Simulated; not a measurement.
One change: `O[Si](O)(O)CF` becomes `N[Si](O)(O)O`.

PBE0-D4/def2-TZVP geometries, multiplicity 1. Each molecule was computed in one conformer, which needn't be the lowest.

| property | `O[Si](O)(O)CF` |
| --- | --- |
| size of the dipole moment (ωB97M-V/def2-TZVPP) / D | 0.60 |
| LUMO energy (PBE/def2-TZVPP) / eV | -0.30 |
| size of the dipole moment (B3LYP/def2-TZVPP) / D | 0.59 |
| HOMO energy (PBE0/def2-TZVPP) / eV | -8.55 |
| HOMO–LUMO gap (ωB97M-V/def2-TZVPP) / eV | 12.95 |
| HOMO–LUMO gap (B3LYP/def2-TZVPP) / eV | 8.54 |

Q: What does the change do to each property? (An estimate is asked.)

A: The calculation gave: 
```json
{"property": "size of the dipole moment (ωB97M-V/def2-TZVPP) / D", "`N[Si](O)(O)O`": "1.07", "shift": "0.47"}
{"property": "LUMO energy (PBE/def2-TZVPP) / eV", "`N[Si](O)(O)O`": "-0.28", "shift": "0.02"}
{"property": "size of the dipole moment (B3LYP/def2-TZVPP) / D", "`N[Si](O)(O)O`": "1.07", "shift": "0.48"}
{"property": "HOMO energy (PBE0/def2-TZVPP) / eV", "`N[Si](O)(O)O`": "-7.59", "shift": "0.96"}
{"property": "HOMO–LUMO gap (ωB97M-V/def2-TZVPP) / eV", "`N[Si](O)(O)O`": "12.03", "shift": "-0.92"}
{"property": "HOMO–LUMO gap (B3LYP/def2-TZVPP) / eV", "`N[Si](O)(O)O`": "7.53", "shift": "-1.01"}
```

Dipoles are sizes alone; their direction can turn.

B3LYP here is the variant with VWN-RPA as its local correlation; programs differ in this.

Positive LUMOs are unbound, so they and the gaps depend on the basis.

Wall times of runs on species here (10 to 11 atoms): B97M-V/def2-TZVPP single point, 2.1 s; PBE0-D4/def2-TZVPP single point (2 runs), 0.95 to 3.4 s each; wB97M-V/def2-TZVPP single point (2 runs), 3.1 to 13 s each; PBE0-D4/def2-TZVP relaxation (2 runs), 17 to 55 s each; PBE0-D4/def2-TZVP vibrational analysis, 44 s. They ran on 4 threads of AMD EPYC 9R45 or Arm Neoverse V1. The hosts were shared with other jobs. The program was a development build.
